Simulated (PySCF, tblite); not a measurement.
Isomers of C4H6FOSi (doublet state). Level: GFN2-xTB in tblite, geometry and Hessian alike; calculated harmonic values, unscaled, isolated species. Against measured fundamentals such values can be off by several per cent, at times by over 20. Modes of hydrogen on silicon can be 10 to 20 % off. One conformer each. Open shells enter through the occupations alone, without spin polarisation, and single modes of such species can be off by tens of per cent.

Electronic energies: B3LYP/pcH-1 single points on the GFN2-xTB geometries (PySCF, gas phase).

| SMILES | electronic energy, lowest = 0 (kcal/mol) |
| --- | --- |
| O=C1CC([SiH]F)C1 | 1.1 |
| O=C1[CH][C@H]([SiH2]F)C1 | 0.0 |
| O[C]1C=C([SiH2]F)C1 | 9.9 |
| O=C1C[C]([SiH2]F)C1 | 3.2 |

Problem. How do GFN2-xTB zero-point energies change the relative energies?

Solution. 
```json
{"SMILES": "O=C1[CH][C@H]([SiH2]F)C1", "ZPE (kcal/mol)": "53.8", "of it from modes above 1550 cm⁻¹": "26.4", "electronic (kcal/mol)": "0.0", "with ZPE, lowest = 0 (kcal/mol)": "0.0", "lowest mode (cm⁻¹)": "42", "rings": "1"}
{"SMILES": "O=C1CC([SiH]F)C1", "ZPE (kcal/mol)": "56.5", "of it from modes above 1550 cm⁻¹": "27.3", "electronic (kcal/mol)": "1.1", "with ZPE, lowest = 0 (kcal/mol)": "3.8", "lowest mode (cm⁻¹)": "31", "rings": "1"}
{"SMILES": "O=C1C[C]([SiH2]F)C1", "ZPE (kcal/mol)": "53.3", "of it from modes above 1550 cm⁻¹": "26.0", "electronic (kcal/mol)": "3.2", "with ZPE, lowest = 0 (kcal/mol)": "2.7", "lowest mode (cm⁻¹)": "38", "rings": "1"}
{"SMILES": "O[C]1C=C([SiH2]F)C1", "ZPE (kcal/mol)": "54.0", "of it from modes above 1550 cm⁻¹": "26.8", "electronic (kcal/mol)": "9.9", "with ZPE, lowest = 0 (kcal/mol)": "10.1", "lowest mode (cm⁻¹)": "41", "rings": "1"}
```

The zero-point energies span 3.2 kcal/mol, from `O=C1C[C]([SiH2]F)C1` to `O=C1CC([SiH]F)C1`. The lowest isomer stays, but the order above it changes.

Problem. And how do the electronic energies of GFN2-xTB itself compare?

Solution. `O=C1[CH][C@H]([SiH2]F)C1` 0.0; `O=C1CC([SiH]F)C1` 2.9; `O=C1C[C]([SiH2]F)C1` 4.0; `O[C]1C=C([SiH2]F)C1` 7.1 kcal/mol, lowest = 0. Against the energies above, taken from the same isomer `O=C1[CH][C@H]([SiH2]F)C1`, the largest difference is 2.8 kcal/mol.

Problem. What do entropy and thermal enthalpy add at 298.15 K and 1 bar (rigid rotor, harmonic oscillator, one conformer each)?

Solution. 
| SMILES | point group | symmetry number | S (cal/(mol K)) | H − H(0) (kcal/mol) | ZPE + H − H(0) − TS (kcal/mol) |
| --- | --- | --- | --- | --- | --- |
| O=C1[CH][C@H]([SiH2]F)C1 | C1 | 1 | 90.8 | 5.65 | 32.4 |
| O=C1CC([SiH]F)C1 | C1 | 1 | 91.3 | 5.50 | 34.8 |
| O[C]1C=C([SiH2]F)C1 | Cs | 1 | 92.0 | 5.82 | 32.4 |

S holds R ln(2S + 1) for the spin.

Not tabulated: `O=C1C[C]([SiH2]F)C1` (point group not settled).

Wall-clock times with 13 atoms in the input: PySCF (4 runs), 52 s to 2.6 min each. They ran on one thread of various Arm Neoverse and Intel Xeon processors. The times give a sense of scale. The hosts were shared, so the times are rough.
